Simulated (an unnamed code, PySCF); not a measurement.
C₂H₅O₂ (SMILES CC(O)=[OH+]), charge +1, singlet, geometry from GFN2-xTB. Base run: PySCF with CCSD(T)/STO-3G.

Here is a job for PySCF.
```python
from pyscf import gto, scf, cc

mol = gto.Mole()
mol.atom = '''
    C    -1.39570971    0.14320355    0.06747928
    C     0.05945850   -0.01483349   -0.01819422
    O     0.54848620   -0.53355710   -1.06388824
    O     0.86748398    0.34875759    0.91255762
    H    -1.65979534    1.20213003    0.13754680
    H    -1.87942432   -0.28228953   -0.80945305
    H    -1.78832724   -0.33509193    0.96785289
    H     1.52455054   -0.62526117   -1.09983415
    H     0.49274207    0.74868836    1.71882199
'''
mol.basis = 'sto-3g'
mol.charge = 1
mol.verbose = 4
mol.build()

mf = scf.RHF(mol)
mf.kernel()

mycc = cc.CCSD(mf)
mycc.kernel()
et = mycc.ccsd_t()
print('E(CCSD(T)) = %.10f' % (mycc.e_tot + et))
```

The same geometry, method and basis name were run in the unnamed code and PySCF, at each program's defaults and at the settings that a row names. The base is PySCF at its defaults. Differences at the defaults can come from grids, fitting, cores and function types together.

| code and settings | ΔE vs base (µEh) | basis functions | E (Eh) | SCF cycles |
|---|---|---|---|---|
| PySCF, defaults (exact integrals, spherical functions, all electrons correlated) | 0.0 | 25 | -225.44978 | 9 |
| unnamed code, defaults (factorised integrals, spherical functions, frozen core) | 1073 | 25 | -225.44871 | - |
| PySCF, frozen core | 1062 | 25 | -225.44872 | 9 |
| unnamed code, high accuracy, frozen core | 1062 | 25 | -225.44872 | - |
